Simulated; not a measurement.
A further run on trans-Fe(CN)2(en)2 (C₆H₁₆FeN₆).

```yaml
crystal:
  periodic: [false, false, false]
  atoms:
    - {symbol: Fe, position_ang: [-0.000066, 0.000125, -0.000103]}
    - {symbol: C, position_ang: [0.000716, -0.000084, 1.922267]}
    - {symbol: N, position_ang: [0.001775, -0.000139, 3.101230]}
    - {symbol: C, position_ang: [-0.000315, -0.000509, -1.922478]}
    - {symbol: N, position_ang: [0.000154, -0.002898, -3.101438]}
    - {symbol: N, position_ang: [2.023779, 0.081140, 0.001619]}
    - {symbol: C, position_ang: [2.398540, 1.460677, -0.360462]}
    - {symbol: C, position_ang: [1.452926, 2.403219, 0.360465]}
    - {symbol: N, position_ang: [0.074625, 2.024238, -0.001955]}
    - {symbol: H, position_ang: [2.375804, -0.144070, 0.936509]}
    - {symbol: H, position_ang: [2.450180, -0.570697, -0.660208]}
    - {symbol: H, position_ang: [3.449831, 1.699468, -0.114859]}
    - {symbol: H, position_ang: [2.266077, 1.558913, -1.450719]}
    - {symbol: H, position_ang: [1.551348, 2.270828, 1.450711]}
    - {symbol: H, position_ang: [1.688471, 3.455296, 0.115125]}
    - {symbol: H, position_ang: [-0.151479, 2.375691, -0.936837]}
    - {symbol: H, position_ang: [-0.578663, 2.448635, 0.659737]}
    - {symbol: N, position_ang: [-2.023918, -0.080861, 0.002708]}
    - {symbol: C, position_ang: [-2.398925, -1.460217, -0.359790]}
    - {symbol: C, position_ang: [-1.452934, -2.403083, 0.360230]}
    - {symbol: N, position_ang: [-0.074817, -2.023975, -0.002704]}
    - {symbol: H, position_ang: [-2.375365, 0.143949, 0.937910]}
    - {symbol: H, position_ang: [-2.450753, 0.571291, -0.658526]}
    - {symbol: H, position_ang: [-3.450086, -1.699079, -0.113728]}
    - {symbol: H, position_ang: [-2.266988, -1.557990, -1.450151]}
    - {symbol: H, position_ang: [-1.550793, -2.271198, 1.450587]}
    - {symbol: H, position_ang: [-1.688645, -3.455036, 0.114520]}
    - {symbol: H, position_ang: [0.150701, -2.374748, -0.938005]}
    - {symbol: H, position_ang: [0.578828, -2.448857, 0.658312]}
basis:
  gaussian: {orbitals: STO-3G, point_charges: [{charge: 2.00, position_ang: [8.220, 0.021, -0.115]}]}
hamiltonian: {xc: {name: SVWN5}}
accuracy: high
output: {forces: true}
```

```sh
$ dft run in.yaml --threads 2 --pin off --events-out ev --progress --plain --max-ram 22528MiB --backend cuda --devices 0, --max-vram 18GiB
```

It prints (some lines left out):

```
Functional definition: SVWN5
2560 factors; integrals over basis functions are off by at most 2.4e-8 eV
mean field evaluation 1: about -48731.5799 eV, gradient 2.2e2 eV
mean field evaluation 2: about -47586.3445 eV, gradient 3.6e2 eV
mean field evaluation 4: about -48668.0164 eV, gradient 2.4e2 eV
mean field evaluation 8: about -49024.4617 eV, gradient 1.8e1 eV
mean field evaluation 16: about -49034.3728 eV, gradient 7.4e-1 eV
mean field evaluation 32: about -49013.0877 eV, gradient 7.9e1 eV
mean field evaluation 64: about -49030.5838 eV, gradient 2.9e1 eV
mean field evaluation 96: about -49025.9266 eV, gradient 1.7e1 eV
mean field -49034.37465358 eV, -1801.9800318262 hartree, gradient 5.2e-8 eV, S^2 0.000000; 8 other end points of the search recorded, 0 dependent functions left out
reference -49034.37465731 eV, -1801.9800319631 hartree; 60, 60 occupied and 34, 34 virtual orbitals, 2560 factors
Total energy: -49034.37465731 eV, -1801.9800319631 hartree
Atom 0 at    -0.000066     0.000125    -0.000103 Å, force     0.510045    -0.465464    -0.024465 eV/Å
Atom 1 at     0.000716    -0.000084     1.922267 Å, force     0.055569    -0.030990    -9.798672 eV/Å
Atom 2 at     0.001775    -0.000139     3.101230 Å, force     0.129532    -0.001595     5.981117 eV/Å
Atom 3 at    -0.000315    -0.000509    -1.922478 Å, force     0.072129    -0.035418     9.829785 eV/Å
Atom 4 at     0.000154    -0.002898    -3.101438 Å, force     0.130135    -0.011210    -6.002481 eV/Å
Atom 5 at     2.023779     0.081140     0.001619 Å, force    -3.643874    -1.221781     0.340100 eV/Å
Atom 6 at     2.398540     1.460677    -0.360462 Å, force     1.564932     3.213589    -0.996013 eV/Å
Atom 7 at     1.452926     2.403219     0.360465 Å, force     1.934981     0.982029     0.596146 eV/Å
Atom 8 at     0.074625     2.024238    -0.001955 Å, force    -0.595228    -3.133794    -0.191061 eV/Å
Atom 9 at     2.375804    -0.144070     0.936509 Å, force     0.580608    -0.391413     1.628509 eV/Å
Atom 10 at     2.450180    -0.570697    -0.660208 Å, force     0.618020    -1.104260    -1.113519 eV/Å
Atom 11 at     3.449831     1.699468    -0.114859 Å, force     0.142985     0.009127     0.153423 eV/Å
Atom 12 at     2.266077     1.558913    -1.450719 Å, force    -0.145117    -0.018657    -0.164603 eV/Å
Atom 13 at     1.551348     2.270828     1.450711 Å, force    -0.016975    -0.078746     0.227008 eV/Å
Atom 14 at     1.688471     3.455296     0.115125 Å, force    -0.155620     0.212527    -0.142869 eV/Å
Atom 15 at    -0.151479     2.375691    -0.936837 Å, force    -0.288477     0.700644    -1.437067 eV/Å
Atom 16 at    -0.578663     2.448635     0.659737 Å, force    -0.970490     0.766018     1.090936 eV/Å
Atom 17 at    -2.023918    -0.080861     0.002708 Å, force     2.902891     0.358902     0.125663 eV/Å
Atom 18 at    -2.398925    -1.460217    -0.359790 Å, force    -0.903716    -1.365676    -0.576119 eV/Å
Atom 19 at    -1.452934    -2.403083     0.360230 Å, force    -1.843451    -1.237608     0.722407 eV/Å
Atom 20 at    -0.074817    -2.023975    -0.002704 Å, force     0.339500     3.101722    -0.176727 eV/Å
Atom 21 at    -2.375365     0.143949     0.937910 Å, force    -0.722214     0.243120     1.441192 eV/Å
Atom 22 at    -2.450753     0.571291    -0.658526 Å, force    -0.822044     0.940466    -1.096688 eV/Å
Atom 23 at    -3.450086    -1.699079    -0.113728 Å, force    -0.146668     0.049568     0.124587 eV/Å
Atom 24 at    -2.266988    -1.557990    -1.450151 Å, force     0.094243     0.018337    -0.227786 eV/Å
Atom 25 at    -1.550793    -2.271198     1.450587 Å, force     0.016946     0.113402     0.198186 eV/Å
Atom 26 at    -1.688645    -3.455036     0.114520 Å, force    -0.012556    -0.125987    -0.111095 eV/Å
Atom 27 at     0.150701    -2.374748    -0.938005 Å, force     0.230421    -0.698349    -1.455226 eV/Å
Atom 28 at     0.578828    -2.448857     0.658312 Å, force     0.876944    -0.799012     1.062970 eV/Å
Dipole moment:    -0.434432    -0.078623     0.010988 e Å
```

It took 6.5 s on 2 threads of AMD EPYC 7R13 on a shared host and a share (18 GiB) of an NVIDIA H100 80GB HBM3.

The restricted singlet is unstable towards broken spin symmetry in Hartree–Fock (as tested in another run); at RKS SVWN5/STO-3G this wasn't settled.
